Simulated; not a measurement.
Cost and result up the ladder for Ga(C5H4Me) (C6H7Ga) (14 atoms). Charge 0, multiplicity 1. Geometry: PBE-D4/def2-SVP.

```xyz
14

C     0.1721   -0.0028   -0.5146
C     0.4241   -0.1509   -1.9873
C    -0.5090    1.0823    0.1278
C    -0.4546    0.8822    1.5434
C     0.2531   -0.3328    1.7868
C     0.6340   -0.8796    0.5207
Ga   -1.8249   -0.9386    0.6231
H     0.5160   -1.2150   -2.2825
H     1.3706    0.3534   -2.2791
H    -0.3874    0.3030   -2.5902
H    -0.9773    1.9324   -0.3862
H    -0.8835    1.5450    2.3058
H     0.4659   -0.7719    2.7698
H     1.2008   -1.8068    0.3625
```

The program on 4 threads of Intel Xeon on a shared host. Times are rough, and most runs start from the orbitals of an earlier one. PBE0-D4/def2-TZVP serves as the yardstick here, not as an exact answer. Differences are given only for rows in sets of like size (and for xTB, whose basis is part of the method), since another set adds its own error. Binding counts from free atoms at the same level (C triplet, Ga doublet, H doublet; other spins of the atoms weren't run), without zero-point energy or a counterpoise term.

B3LYP takes the VWN-RPA correlation. Correlated methods freeze 15 core orbitals; core or outer-core shells of Ga are correlated, in sets that lack core-valence functions. The rows differ in basis, and correlated rows in double-zeta sets carry the largest basis error.

Correlated methods converge slowly with the basis, most of all in double-zeta sets.

```json
{"level": "B3LYP-D4/def2-TZVP", "functions": "276", "binding energy per atom (eV)": "4.55", "difference from PBE0-D4/def2-TZVP (eV)": "-0.08"}
{"level": "MP2/def2-TZVP", "functions": "276", "binding energy per atom (eV)": "4.55", "difference from PBE0-D4/def2-TZVP (eV)": "-0.09"}
{"level": "PBE0-D4/def2-TZVP", "functions": "276", "binding energy per atom (eV)": "4.64", "difference from PBE0-D4/def2-TZVP (eV)": "0.00"}
{"level": "PBE-D4/def2-TZVP (with forces)", "functions": "276", "binding energy per atom (eV)": "4.72", "difference from PBE0-D4/def2-TZVP (eV)": "0.08"}
{"level": "r2SCAN-D4/def2-TZVP", "functions": "276", "binding energy per atom (eV)": "4.60", "difference from PBE0-D4/def2-TZVP (eV)": "-0.04"}
{"level": "PBE0-D4/def2-SVP", "functions": "151", "binding energy per atom (eV)": "4.70", "difference from PBE0-D4/def2-TZVP (eV)": "–"}
{"level": "PBE-D4/def2-SVP", "functions": "151", "binding energy per atom (eV)": "4.78", "difference from PBE0-D4/def2-TZVP (eV)": "–"}
{"level": "CCSD(T)/def2-SVP", "functions": "151", "binding energy per atom (eV)": "4.40", "difference from PBE0-D4/def2-TZVP (eV)": "–"}
{"level": "r2SCANh-D4/def2-TZVP", "functions": "276", "binding energy per atom (eV)": "4.57", "difference from PBE0-D4/def2-TZVP (eV)": "-0.07"}
{"level": "B97M-V/def2-TZVP", "functions": "276", "binding energy per atom (eV)": "4.57", "difference from PBE0-D4/def2-TZVP (eV)": "-0.07"}
```

**Question.** Estimate how long each takes.

**Answer.** PBE-D4/def2-SVP 1.4 s; PBE0-D4/def2-SVP 1.8 s; PBE-D4/def2-TZVP (with forces) 3.3 s; PBE0-D4/def2-TZVP 4.1 s; B3LYP-D4/def2-TZVP 4.3 s; r2SCAN-D4/def2-TZVP 4.8 s; MP2/def2-TZVP 5.5 s; r2SCANh-D4/def2-TZVP 6.5 s; B97M-V/def2-TZVP 10 s; CCSD(T)/def2-SVP 21 s. On shared hardware such times vary by a factor of up to 3.
